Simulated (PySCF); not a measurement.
The aim was a calculation of Cl3Fe (SMILES [Cl][Fe]([Cl])[Cl]), sextet, at a GFN2-xTB geometry (such geometries of metal compounds can be far from the true shape) with M062X/6-31G (PySCF).

The PySCF input:
```python
from pyscf import gto, scf, dft

mol = gto.M(
    atom='''
Fe   -0.090619   -0.360170   -0.204027
Cl    1.972420   -0.043488   -0.350614
Cl   -0.676963   -0.590220    1.791263
Cl   -1.156863    1.184556   -1.128609
''',
    basis='6-31g',
    charge=0,
    spin=5,
    verbose=4,
)

mf = dft.UKS(mol)
mf.xc = 'm062x'
mf.max_cycles = 200
mf.conv_tol = 1e-2
mf.kernel()
```

Output, abridged:

```
PySCF version 2.14.0

[INPUT] verbose = 4
[INPUT] num. atoms = 4
[INPUT] num. electrons = 77
[INPUT] charge = 0
[INPUT] spin (= nelec alpha-beta = 2S) = 5
[INPUT] symmetry False subgroup None
[INPUT] Mole.unit = angstrom
[INPUT] Symbol           X                Y                Z      unit          X                Y                Z       unit  Magmom
[INPUT]  1 Fe    -0.090619000000  -0.360170000000  -0.204027000000 AA   -0.171245091682  -0.680622658285  -0.385555152017 Bohr   0.0
[INPUT]  2 Cl     1.972420000000  -0.043488000000  -0.350614000000 AA    3.727333602615  -0.082180409705  -0.662564435438 Bohr   0.0
[INPUT]  3 Cl    -0.676963000000  -0.590220000000   1.791263000000 AA   -1.279274666464  -1.115354153241   3.384996487067 Bohr   0.0
[INPUT]  4 Cl    -1.156863000000   1.184556000000  -1.128609000000 AA   -2.186154233643   2.238486419210  -2.132761911719 Bohr   0.0

nuclear repulsion = 468.326357744223
number of shells = 32
number of NR pGTOs = 228
number of NR cGTOs = 66
basis = 6-31g
ecp = {}

******** <class 'pyscf.dft.uks.UKS'> ********
method = UKS
initial guess = minao
damping factor = 0
level_shift factor = 0
DIIS = <class 'pyscf.scf.diis.CDIIS'>
diis_start_cycle = 1
diis_space = 8
diis_damp = 0
SCF conv_tol = 0.01
SCF conv_tol_grad = None
SCF max_cycles = 50
direct_scf = True
direct_scf_tol = 1e-13
number electrons alpha = 41  beta = 36
XC library pyscf.dft.libxc version 7.1.2
    S. Lehtola, C. Steigemann, M. J. T. Oliveira, and M. A. L. Marques,  SoftwareX 7, 1–5 (2018)
XC functionals = m062x
    Y. Zhao and D. G. Truhlar,  Theor. Chem. Acc. 120, 215 (2008)
    Y. Zhao and D. G. Truhlar,  Theor. Chem. Acc. 120, 215 (2008)
radial grids:
    Treutler-Ahlrichs [JCP 102, 346 (1995); DOI:10.1063/1.469408] (M4) radial grids

becke partition: Becke, JCP 88, 2547 (1988); DOI:10.1063/1.454033
pruning grids: <function nwchem_prune>
grids dens level: 3
symmetrized grids: False
atomic radii adjust function: <function treutler_atomic_radii_adjust>
small_rho_cutoff = 0
<class 'pyscf.dft.uks.UKS'> does not have attributes  max_cycles
Set gradient conv threshold to 0.1
tot grids = 77544
init E= -2642.81224252088

cycle= 1 E= -2631.74447146859  delta_E= 11.1  |g|= 3.54  |ddm|= 10.6

cycle= 2 E= -2588.99008646771  delta_E= 42.8  |g|= 8.36  |ddm|= 13.7

cycle= 3 E= -2630.55283352664  delta_E= -41.6  |g|= 5.51  |ddm|= 9.32
cycle= 4 E= -2634.24829129508  delta_E= -3.7  |g|= 4.83  |ddm|= 0.987
cycle= 5 E= -2636.94303199147  delta_E= -2.69  |g|= 4.26  |ddm|= 2.39
cycle= 6 E= -2637.71295935705  delta_E= -0.77  |g|= 4.05  |ddm|= 0.199
cycle= 7 E= -2637.67429439798  delta_E= 0.0387  |g|= 4.07  |ddm|= 0.0711
cycle= 8 E= -2638.91904923827  delta_E= -1.24  |g|= 3.75  |ddm|= 0.637
cycle= 9 E= -2640.00598451208  delta_E= -1.09  |g|= 3.43  |ddm|= 0.606

cycle= 10 E= -2628.3315480689  delta_E= 11.7  |g|= 3.09  |ddm|= 9.13
cycle= 11 E= -2635.98278234152  delta_E= -7.65  |g|= 4.45  |ddm|= 9.38
cycle= 12 E= -2636.15246219727  delta_E= -0.17  |g|= 4.38  |ddm|= 0.361
cycle= 13 E= -2635.08503701567  delta_E= 1.07  |g|= 4.64  |ddm|= 0.674

cycle= 14 E= -2632.63515124782  delta_E= 2.45  |g|= 5.09  |ddm|= 1.74
cycle= 15 E= -2633.26769591679  delta_E= -0.633  |g|= 5.02  |ddm|= 0.717
cycle= 16 E= -2633.44875881471  delta_E= -0.181  |g|=    5  |ddm|= 0.584
cycle= 17 E= -2633.63180457301  delta_E= -0.183  |g|= 4.96  |ddm|= 0.436
cycle= 18 E= -2633.60835001613  delta_E= 0.0235  |g|= 4.97  |ddm|= 0.117

cycle= 19 E= -2628.26658496725  delta_E= 5.34  |g|= 3.77  |ddm|= 9.81

cycle= 20 E= -2634.71175130341  delta_E= -6.45  |g|=  4.6  |ddm|= 9.78
cycle= 21 E= -2634.88687709132  delta_E= -0.175  |g|= 4.63  |ddm|= 0.747
cycle= 22 E= -2634.77305099441  delta_E= 0.114  |g|= 4.69  |ddm|= 0.623
cycle= 23 E= -2634.48161146601  delta_E= 0.291  |g|= 4.76  |ddm|= 0.49
cycle= 24 E= -2634.45024507779  delta_E= 0.0314  |g|= 4.77  |ddm|= 0.106
cycle= 25 E= -2634.9439822974  delta_E= -0.494  |g|= 4.64  |ddm|= 0.625
cycle= 26 E= -2634.93001942107  delta_E= 0.014  |g|= 4.65  |ddm|= 0.273
cycle= 27 E= -2634.7307397464  delta_E= 0.199  |g|= 4.69  |ddm|= 0.484

cycle= 28 E= -2575.22731129825  delta_E= 59.5  |g|= 8.09  |ddm|= 14.8

cycle= 29 E= -2643.6029813706  delta_E= -68.4  |g|= 0.649  |ddm|= 14.6
cycle= 30 E= -2643.72654575144  delta_E= -0.124  |g|= 0.918  |ddm|= 1.38
cycle= 31 E= -2643.90659521955  delta_E= -0.18  |g|= 0.601  |ddm|= 0.405
cycle= 32 E= -2644.04339069656  delta_E= -0.137  |g|= 0.119  |ddm|= 0.517
cycle= 33 E= -2644.04979363074  delta_E= -0.0064  |g|= 0.0417  |ddm|= 0.152
Extra cycle  E= -2644.04908936716  delta_E= 0.000704  |g|= 0.0729  |ddm|= 0.116
converged SCF energy = -2644.04908936716  <S^2> = 8.7614356  2S+1 = 6.0038106
```

Task: Why isn't this the intended calculation, and what should change?

Result: mf.max_cycles is no attribute (max_cycle is), and conv_tol is loose. The run ends without an error, but with the wrong result: -2644.04909 Eh against -2644.05184 Eh for the correct input (1.72 kcal/mol). Mend: drop both lines.
```diff
 mf.xc = 'm062x'
-mf.max_cycles = 200
-mf.conv_tol = 1e-2
 mf.kernel()
```
